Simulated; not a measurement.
Results of a calculation; reference values are marked as such.
The uranium ion U62+, 30 electrons, occupied as [Ar] 3d10 4s2. Code: a radial shooting solver on a logarithmic mesh with Libxc functionals. Model: scalar-relativistic Kohn-Sham, r2SCAN, spin-polarised, spherical densities, finite nucleus; meta-GGA in the generalised Kohn-Sham scheme; Fermi nuclear charge, rms radius 5.8571 fm.

Normalised radial functions P(r) = r R(r), r in bohr:

```
   r/bohr * 3s, o 3p, + 3d (the largest magnitude, 2.88, reaches the edge; | marks zero, & curves that meet)
 0.001773                             +o      *
 0.002236                             +o      *
  0.00282                             +o       *
 0.003585                             + o       *
 0.004521                             + o        *
 0.005701                             +  o       *
 0.007247                             +   o     *
  0.00914                             +     o *
  0.01153                             |+    * o
  0.01465                             |&        o
  0.01848                         *   | +          o
   0.0233                    *        |  +           o
  0.02963               *             |    +          o
  0.03736            *                |       +      o
  0.04712               *             |          o+
   0.0599                       *     |  o             +
  0.07554                     o       |     *               +
  0.09526           o                 |                  *      +
   0.1211   o                         |                         +*
   0.1527   o                         |                      +   *
   0.1926         o                   |                +  *
   0.2448                  o          |        +*
   0.3088                        o    |   &
   0.3894                            o|&
    0.495                             &
   0.6243                             &
   0.7873                             &
```

3s: eigenvalue -9091.5 eV, 2 radial nodes at r = 0.0157, 0.0680 bohr, <r> = 0.145 bohr, 90 % of the charge inside 0.212 bohr. 3p: eigenvalue -8057.4 eV, 1 radial node at r = 0.0643 bohr, <r> = 0.148 bohr, 90 % of the charge inside 0.221 bohr. 3d: eigenvalue -7198.1 eV, 0 radial nodes, <r> = 0.134 bohr, 90 % of the charge inside 0.206 bohr.

Timing: the run behind this took 0.13 s of wall time on one thread (processor not recorded).
